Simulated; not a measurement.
`C=N[SiH2]F` + `NBO` → `NBO[SiH2]F` + `C=N`  (ligand exchange at the Si–N bond)

Calculated with an electronic-structure code (gas phase, PBE0-D4/def2-TZVP geometries, no zero-point term in ΔE). CCSD(T)/CBS is the MP2 limit (def2-TZVPP, def2-QZVPP) plus CCSD(T) − MP2 in def2-TZVPP, frozen cores. This one scheme is used for every species. DFT in def2-TZVPP. B3LYP here is the variant with VWN-RPA as its local correlation; programs differ in this. One conformer a species, not always the lowest.

```json
{"level": "PBE0-D4", "ΔE (eV)": "-0.57"}
{"level": "ωB97X-V", "ΔE (eV)": "-0.63"}
{"level": "B3LYP", "ΔE (eV)": "-0.61"}
{"level": "MP2/def2-TZVPP", "ΔE (eV)": "-0.65"}
{"level": "SCS-MP2/def2-TZVPP", "ΔE (eV)": "-0.67"}
{"level": "CCSD/def2-TZVPP", "ΔE (eV)": "-0.69"}
{"level": "MP2/CBS(def2)", "ΔE (eV)": "-0.63"}
{"level": "CCSD/CBS(def2)", "ΔE (eV)": "-0.67"}
```

Task: What does CCSD(T)/CBS give? (Best estimate.)

Result: The calculation gave: -0.66 eV. The listed levels differ from it by 0.09, 0.03, 0.05, 0.01, -0.01, -0.03, 0.03, -0.01 eV.

Largest T1 diagnostic among the species: 0.013.

In def2-TZVPP, CCSD(T) changes the Hartree–Fock value by +0.05 eV (the triples alone add +0.01 eV) and MP2 changes it by +0.08 eV. From PBE to PBE0 (25 % exact exchange), in def2-TZVPP and without D4, ΔE moves by −0.04 eV.

CCSD(T)/CBS has its own doubt, a few kJ/mol and more with outer-core shells, so smaller differences from it don't rank the levels.

Wall times of runs on species here (5 to 10 atoms): PBE0-D4/def2-TZVPP single point (4 runs), 0.8 to 2.4 s each on 2 to 4 threads; PBE0-D4/def2-TZVP vibrational analysis (3 runs), 11 to 81 s each on 2 threads. They ran on Arm Neoverse V1 or Arm Neoverse V2 (where recorded). Some hosts were shared, and the program was a development build.
